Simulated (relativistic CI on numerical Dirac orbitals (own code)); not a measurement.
# Radial parameters of Fr⁶⁷⁺

Calculated at this level of theory: Dirac-Coulomb-Breit CI, separate exchange-only KLI orbitals for each configuration, a model potential for QED, unscaled Slater integrals (own radial code, finite nucleus).

Slater integrals F^k, G^k are unscaled and averaged over j, outside the closed core [Ne]; ζ comes from projecting the Hamiltonian with its Breit term on Σ l·s of the shell.

- 3s2 3p6 3d2: F^2(3d,3d) = 751990, F^4(3d,3d) = 486480, ζ(3d) = 521780 cm⁻¹; <r>(3d) = 0.1363, <r^2>(3d) = 0.02147 (bohr units).
- 3s2 3p5 3d3: ζ(3p) = 4.0229e+06, F^2(3d,3d) = 751240, F^4(3d,3d) = 485980, F^2(3p,3d) = 646120, G^1(3p,3d) = 678300, G^3(3p,3d) = 455010, ζ(3d) = 518570 cm⁻¹; <r>(3p) = 0.1517, <r^2>(3p) = 0.02678, <r>(3d) = 0.1364, <r^2>(3d) = 0.02151 (bohr units).
- 3s 3p6 3d3: F^2(3d,3d) = 751000, F^4(3d,3d) = 485820, G^2(3s,3d) = 537580, ζ(3d) = 520500 cm⁻¹; <r>(3s) = 0.1518, <r^2>(3s) = 0.02645, <r>(3d) = 0.1365, <r^2>(3d) = 0.02152 (bohr units).

Q: Give the Racah parameters of the d shell in 3s2 3p6 3d2.

A: B = F²/49 − 5F⁴/441 = 9831 cm⁻¹ and C = 35F⁴/441 = 38610 cm⁻¹.

Averages of the first 10 configurations, taken without configuration mixing, which lowers the lowest level and can move excited configurations by several eV; other configurations of the list can lie among them:

```
 Configuration  Parity  States  Average energy above the lowest level (eV)
   3s2 3p6 3d2    even      45                                       201.8
   3s2 3p5 3d3     odd     720                                       902.2
    3s 3p6 3d3    even     240                                      1691.9
 3s2 3p6 3d 4s    even      20                                      3152.4
 3s2 3p6 3d 4p     odd      60                                      3456.8
 3s2 3p6 3d 4d    even     100                                      3740.6
3s2 3p5 3d2 4s     odd     540                                      3840.0
 3s2 3p6 3d 4f     odd     140                                      3914.7
3s2 3p5 3d2 4p    even    1620                                      4144.8
3s2 3p5 3d2 4d     odd    2700                                      4427.8
```

The run behind this took 1.1 s of wall time on one thread of Intel Xeon Platinum 8488C (Sapphire Rapids). The host was shared with other jobs, which can slow a run.
